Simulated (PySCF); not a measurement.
## How the method moves the HOMO and LUMO of `FC(F)(Cl)CBCl`

Species: C2H3BCl2F2.
Structure used (PBE0-D3(BJ)/def2-SVP), in Å, numbered top down from 1:
```xyz
10
C2H3BCl2F2 angstrom
F     -1.086    1.016   -1.681
C     -1.324   -0.283   -1.460
F     -1.738   -0.398   -0.192
Cl    -2.671   -0.781   -2.525
C     -0.085   -1.103   -1.697
B      1.127   -0.704   -0.782
Cl     2.638   -1.554   -0.983
H     -0.321   -2.168   -1.539
H      0.209   -1.020   -2.757
H      1.083    0.154    0.058
```

Basis pcSseg-1 throughout (PySCF), one geometry. One conformer (not necessarily the lowest) at the PBE0-D3(BJ)/def2-SVP geometry, without solvent, vibrations or thermal averaging.

How do the orbital energies, the gap and the dipole change with the method?

```tsv
method	kind	HOMO (eV)	LUMO (eV)	gap (eV)	μ (D)	SCF cycles
OPBE	GGA	-7.50	-2.70	4.80	1.37	14
B97-D	GGA	-7.53	-2.64	4.89	1.38	14
KT2	GGA	-7.62	-2.86	4.77	1.42	14
BP86	GGA	-7.63	-2.91	4.72	1.41	14
LDA	LDA	-7.64	-3.12	4.52	1.50	13
B97-2	global hybrid	-8.69	-1.86	6.83	1.38	13
mPW1PW91	global hybrid	-8.98	-1.88	7.10	1.40	12
CAM-B3LYP	range-separated hybrid	-10.32	-0.71	9.61	1.38	12
```

The HOMO spans 2.81 eV, from OPBE down to CAM-B3LYP, and the gap runs from 4.52 eV (LDA) to 9.61 eV (CAM-B3LYP). Over the methods OPBE (0 %), B97-D (0 %), KT2 (0 %), BP86 (0 %), LDA (0 %), B97-2 (21 %), mPW1PW91 (25 %), a straight line through the gap against the share of exact exchange rises by 0.96 eV for each 10 % (correlation coefficient 0.994). The dipole ranges from 1.37 D (OPBE) to 1.50 D (LDA). This basis has no diffuse functions.

Cost: 8 timed runs behind this (inputs of 10 atoms) needed 13 to 18 s of wall time each (median 18 s), on one thread of Arm Neoverse V1. Among them: mPW1PW91/pcSseg-1 NMR shielding, 13 s; B97-2/pcSseg-1 NMR shielding, 13 s; KT2/pcSseg-1 NMR shielding, 18 s; OPBE/pcSseg-1 NMR shielding, 18 s; BP86/pcSseg-1 NMR shielding, 18 s; CAM-B3LYP/pcSseg-1 NMR shielding, 18 s. This isn't a like-for-like benchmark. The hosts were shared, so the times are rough.
